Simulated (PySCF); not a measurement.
## Polarisability and C₆ of Po(3+) (polonium, charge +3)

[Xe] 4f14 5d10 6s2 6p1, 2P determinant. Calculation: PySCF 2.14, in aug-cc-pwCVTZ-DK3 with one added diffuse shell each of s, d, f type (12s10p9d6f1g, 138 functions); scalar relativity by spin-free X2C-1e. Coupled (time-dependent) response in atomic units; α is the mean over directions.

```tsv
method	mean α (bohr³)	α xx, yy, zz	C₆ (like pair)	S(−4)
revPBE	10.96	10.59, 11.70, 10.59	71.60	26.93
```

S(−4) is the Cauchy moment in α(ω) = α(0) + S(−4) ω² + …

Spin-orbit coupling is absent.

α(iu) at revPBE:

```tsv
u (hartree)	α(iu) (bohr³)
0	10.96
0.0500	10.89
0.100	10.70
0.200	10.01
0.300	9.077
0.500	7.183
0.750	5.397
1.00	4.225
1.50	2.870
2.00	2.118
3.00	1.303
5.00	0.6302
```

A single London oscillator, α(iu) = α/(1 + u²/ω²), gives C₆ = (3/4) ω α². Matching the computed C₆ needs ω = 4 × 71.60 / (3 × 10.96²) = 0.795 hartree.

For an ion, C₆ is the dispersion term alone; charge-induced terms of lower order in 1/R come first.

The components differ because the open shell of this determinant is not spherical; for a pure term their mean is the scalar polarisability.

Spin-orbit coupling, absent here, splits the open shell strongly.

Run time: the PySCF run behind this took 1.8 min on one thread of Arm Neoverse N1. The host was shared with other jobs. Work shared with other runs, such as the integrals, isn't counted.
